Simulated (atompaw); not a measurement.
Scattering properties, PAW (atompaw) potential for Er

atompaw 4.2.0.5 input, output lines left out:

```
Er 68
GGA-PBESOL scalarrelativistic loggrid 2001 logderivrange -6 5 276
6 6 5 4 0 0
6 0 1
6 1 0
5 2 1
4 3 12
0 0 0
c
c
c
c
v
v
c
c
c
v
v
c
c
v
v
3
3.00 2.30 2.05 2.40
n
n
y
4.2
n
y
0.75
n
custom rrkj gramschmidtortho besselshape
4 0.5 troulliermartins
1.70
3.00
1.90
2.40
3.00
3.00
1.45
1.45
```

The phase is arctan(r·u′/u) with u = r·R(r), unwrapped; energies in Ry, scanned from -6 to 5 Ry. A pole is an energy at which the radial function vanishes at the test radius. The pseudo phase is shifted by a multiple of π to meet the all-electron one at the reference energy, and phase errors are pseudo minus all-electron; the curves can meet again beyond the range given. Levels narrower than the energy grid can be missing from the lists of poles.

```
channel  radius (bohr)  reference energy (Ry)  poles, all-electron      poles, pseudo  unbroken range about the reference energy with phases within 0.05 rad  phase error 1 Ry above the reference energy (rad)
      s           3.00                  -0.28          -3.74, 1.99  -3.75, 1.44, 4.12                                                              below 1.1                                             -0.036
      p           3.00                  -0.09          -1.80, 3.29        -1.80, 3.36                                                        the whole range                                             +0.005
      d           3.00                  -0.06                 0.68               0.67                                                              below 2.4                                             -0.006
      f           3.00                  -0.20          -0.17, 3.40        -0.17, 3.40                                                        the whole range                                             +0.000
```

Phases in the s channel:

```csv
E (Ry),all-electron,pseudo
-6.00,1.423,1.422
-5.52,1.415,1.414
-5.04,1.405,1.404
-4.56,1.392,1.390
-4.08,1.362,1.360
-3.60,-1.722,-1.724
-3.12,-1.770,-1.772
-2.64,-1.799,-1.802
-2.16,-1.834,-1.837
-1.68,-1.886,-1.890
-1.20,-1.975,-1.979
-0.72,-2.167,-2.170
-0.24,-2.777,-2.777
0.24,-3.983,-4.005
0.72,-4.432,-4.468
1.20,-4.591,-4.648
1.68,-4.675,-4.783
2.16,-4.731,-5.078
2.64,-4.778,-7.332
3.12,-4.825,-7.708
3.60,-4.881,-7.800
4.08,-4.965,-7.851
4.56,-5.130,-7.890
```

Run time: the atompaw run behind this took 89 s of wall time on one thread (processor not recorded).
